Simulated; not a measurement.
The numbers below are computed, except where a source is named.
Q: Species: Cm. Configuration: [Rn] 5f8 6d1 7s1 (not the ground configuration). Code: a radial shooting solver on a logarithmic mesh with Libxc functionals. Model: scalar-relativistic Kohn-Sham, PBE, spin-polarised, spherical densities, finite nucleus; open shells are filled with parallel spins first (spin-orbit coupling, left out, can overturn this in heavy ions); Fermi nuclear charge, rms radius 5.8153 fm. Some entries of the table are withheld. Estimate them.

| orbital | occ. | eigenvalue (eV) | r(max) (bohr) | <1/r> (bohr^-1) |
|---|---|---|---|---|
| 1s up | 1 | -128696.7 | 0.007511 | 132.6 |
| 1s down | 1 | -128696.7 | 0.007511 | 132.6 |
| 2s up | 1 | -24463.82 | 0.04519 | 31.29 |
| 2s down | 1 | -24463.80 | 0.04519 | 31.29 |
| 2p up | 3 | -20020.04 | 0.03909 | 25.51 |
| 2p down | 3 | -20020.02 | 0.03909 | 25.51 |
| 3s up | 1 | -6260.256 | 0.1283 | 11.49 |
| 3s down | 1 | -6259.592 | 0.1282 | 11.49 |
| 3p up | 3 | -5038.637 | 0.1321 | 9.879 |
| 3p down | 3 | -5037.937 | 0.1321 | 9.880 |
| 3d up | 5 | -4044.339 | 0.1082 | 9.118 |
| 3d down | 5 | -4043.788 | 0.1082 | 9.118 |
| 4s up | 1 | -1633.039 | 0.2849 | 5.030 |
| 4s down | 1 | -1632.608 | 0.2849 | 5.029 |
| 4p up | 3 | -1234.453 | 0.3065 | 4.376 |
| 4p down | 3 | -1234.097 | 0.3065 | 4.376 |
| 4d up | 5 | -856.3308 | 0.3092 | 3.952 |
| 4d down | 5 | -855.9339 | 0.3092 | 3.952 |
| 4f up | 7 | -464.4727 | 0.2663 | 3.613 |
| 4f down | 7 | -463.8352 | 0.2664 | 3.613 |
| 5s up | 1 | -368.3266 | 0.5858 | 2.298 |
| 5s down | 1 | -366.2245 | 0.5850 | 2.305 |
| 5p up | 3 | -242.8055 | 0.6530 | 1.969 |
| 5p down | 3 | -240.0610 | 0.6518 | 1.976 |
| 5d up | 5 | -116.8103 | 0.7327 | 1.645 |
| 5d down | 5 | -113.4836 | 0.7304 | 1.652 |
| 6s up | 1 | -52.9713 | 1.237 | (1) |
| 6s down | 1 | -49.6334 | 1.240 | (2) |
| 6p up | 3 | -23.6402 | 1.496 | 0.7555 |
| 6p down | 3 | -20.9713 | 1.508 | 0.7434 |
| 7s up | 1 | -4.1521 | 3.366 | 0.3115 |
| 5f up | 7 | -3.6497 | 0.9261 | 1.056 |
| 7s down | 0 | -2.6830 | 3.459 | 0.3018 |
| 6d up | 1 | -1.2703 | 2.445 | 0.3583 |
| 5f down | 1 | -0.2845 | 0.9242 | 1.028 |

A: 
(1) 6s up <1/r> (bohr^-1): 0.9767
(2) 6s down <1/r> (bohr^-1): 0.9681

The calculation behind this needed 0.41 s (wall time) on one thread (processor not recorded).
